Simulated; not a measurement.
Rg I, 111 electrons, occupied as [Rn] 5f14 6d9 7s2 (a chosen configuration; the ground configuration is not known).

Calculated with a radial shooting solver on a logarithmic mesh with Libxc functionals: scalar-relativistic Kohn-Sham, PBEsol, spin-polarised, spherical densities, finite nucleus; open shells are filled with parallel spins first (spin-orbit coupling, left out, can overturn this in heavy ions); Fermi nuclear charge, rms radius 6.05 fm (estimated from 0.836 A^(1/3) + 0.57 fm).

Energy parts (eV):
| part | energy |
|---|---|
| total | -1245494.07 |
| kinetic | 1634911.46 |
| electron-nucleus | -3307751.07 |
| Hartree | 445328.04 |
| exchange-correlation | -17982.51 |

Orbitals (lengths in bohr, moments of r in powers of bohr; <r^-3> diverges for s and p1/2; r(90%) holds 90 % of the orbital's charge):
orbital  occ.  eigenvalue (eV)  r(90%)      <r^2>  <r^-3>
1s up       1        -187423.7  0.0190  0.0001453       -
1s down     1        -187423.7  0.0190  0.0001453       -
2s up       1        -37977.06  0.0663   0.002115       -
2s down     1        -37977.03  0.0663   0.002115       -
2p up       3        -28730.63  0.0692   0.002181  111100
2p down     3        -28730.60  0.0692   0.002181  111100
3s up       1        -10146.26   0.161    0.01375       -
3s down     1        -10146.24   0.161    0.01375       -
3p up       3        -7676.078   0.178    0.01640   29120
3p down     3        -7676.063   0.178    0.01640   29120
3d up       5        -6144.617   0.169    0.01400    2591
3d down     5        -6144.592   0.169    0.01400    2591
4s up       1        -2876.503   0.333    0.06147       -
4s down     1        -2876.475   0.333    0.06147       -
4p up       3        -2076.892   0.376    0.07748    8417
4p down     3        -2076.866   0.376    0.07748    8417
4d up       5        -1494.192   0.397    0.08359   705.4
4d down     5        -1494.161   0.397    0.08359   705.4
4f up       7        -948.8148   0.390    0.07578   165.5
4f down     7        -948.7854   0.390    0.07578   165.5
5s up       1        -734.4195   0.648     0.2379       -
5s down     1        -734.3544   0.648     0.2379       -
5p up       3        -468.9128   0.754     0.3188    2388
5p down     3        -468.8545   0.754     0.3188    2388
5d up       5        -257.8955   0.868     0.4114   175.7
5d down     5        -257.8362   0.868     0.4113   175.8
5f up       7         -64.8111    1.10     0.6214   29.29
5f down     7         -64.6992    1.10     0.6201   29.32
6s up       1        -127.7075    1.34      1.006       -
6s down     1        -127.4665    1.34      1.004       -
6p up       3         -57.8668    1.71      1.603   459.9
6p down     3         -57.4307    1.71      1.600   462.0
6d up       5          -7.6410    2.79      3.873   17.56
6d down     4          -7.1272    2.82      3.936   17.46
7s up       1          -9.1004    3.70      7.177       -
7s down     1          -8.7289    3.74      7.318       -

The highest occupied level is 6d down at -7.127 eV. Spin moment in Bohr magnetons: 1.

Run time: the calculation behind this took 0.36 s on one thread (processor not recorded).
